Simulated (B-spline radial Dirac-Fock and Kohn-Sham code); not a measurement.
Magnetic form factor of the 5d shell of Ra¹⁹⁺

System: the Ra¹⁹⁺ ion, configuration 1s2 2s2 2p6 3s2 3p6 3d10 4s2 4p6 4d10 4f14 5s2 5p6 5d1.

Method: Dirac-Fock orbitals of the configuration average with a finite nucleus. Computed with a radial B-spline solver. ⟨j_K⟩ is the integral of the 5d radial density with the spherical Bessel function j_K(4πsr), s = sin θ/λ.

```
s (Å⁻¹)     ⟨j0⟩     ⟨j2⟩    ⟨j4⟩
      0   1.0000   0.0000  0.0000
   0.05   0.9850   0.0060  0.0000
    0.1   0.9411   0.0233  0.0002
   0.15   0.8716   0.0501  0.0009
    0.2   0.7814   0.0836  0.0028
   0.25   0.6768   0.1204  0.0063
    0.3   0.5646   0.1570  0.0121
   0.35   0.4514   0.1900  0.0204
    0.4   0.3433   0.2165  0.0312
   0.45   0.2451   0.2348  0.0442
    0.5   0.1603   0.2437  0.0588
    0.6   0.0377   0.2340  0.0896
    0.7  -0.0235   0.1950  0.1160
    0.8  -0.0373   0.1409  0.1318
    0.9  -0.0227   0.0862  0.1343
      1   0.0027   0.0409  0.1242
    1.1   0.0268   0.0098  0.1050
    1.2   0.0433  -0.0068  0.0811
    1.4   0.0500  -0.0087  0.0352
    1.6   0.0349   0.0070  0.0062
```

Radial moments of the shell: ⟨r²⟩ = 0.8197, ⟨r⁴⟩ = 0.9400, ⟨r⁶⟩ = 1.394 in powers of bohr.
